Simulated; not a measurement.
C2H7ClInNO, SMILES `C[N](C)[In]([OH])[Cl]`, relaxed with RKS PBE0-D4/def2-TZVP from a GFN2-xTB geometry. The force threshold is 0.005 eV/Å; the program also tests the step.

Total charge 0; spin multiplicity 1. In takes the def2 core potential.

Start:

```xyz
13

C    -0.730   -0.456    1.359
N    -0.308   -0.444   -0.018
C     0.805   -1.337   -0.231
In    0.101    1.608   -0.659
O    -0.539    2.097   -2.451
Cl    0.942    3.338    0.636
H    -1.562    0.241    1.487
H    -1.074   -1.465    1.608
H     0.070   -0.189    2.065
H     1.146   -1.249   -1.267
H     1.651   -1.153    0.447
H     0.459   -2.362   -0.064
H    -0.961    1.372   -2.911
```

```tsv
step	energy (eV)	largest force (eV/Å)	largest move (Å)
1	-23415.2508	1.729	0.000
2	-23415.4121	0.257	0.121
3	-23415.4228	0.098	0.061
4	-23415.4387	0.237	0.200
5	-23415.4588	0.244	0.193
6	-23415.4827	0.263	0.197
7	-23415.5092	0.171	0.195
8	-23415.5314	0.237	0.196
9	-23415.5536	0.316	0.194
10	-23415.5707	0.301	0.192
11	-23415.5830	0.514	0.192
12	-23415.5995	0.107	0.166
13	-23415.5999	0.085	0.032
14	-23415.6024	0.085	0.112
15	-23415.6041	0.076	0.078
16	-23415.6052	0.044	0.034
17	-23415.6054	0.009	0.011
18	-23415.6055	0.006	0.017
19	-23415.6055	0.003	0.008
```

End:

```xyz
13

C    -0.273   -0.360    1.644
N    -0.027   -0.162    0.239
C     0.454   -1.339   -0.435
In   -0.280    1.598   -0.664
O     0.054    1.962   -2.573
Cl   -1.044    3.375    0.602
H    -0.636    0.558    2.113
H    -1.028   -1.142    1.813
H     0.640   -0.668    2.176
H     0.624   -1.149   -1.498
H     1.405   -1.693   -0.009
H    -0.264   -2.169   -0.361
H     0.374    1.190   -3.047
```

Run time 52 s (2 threads of an AMD EPYC 7R13 on a shared host and a share of an NVIDIA H100 80 GB); peak host memory 0.93 GiB.
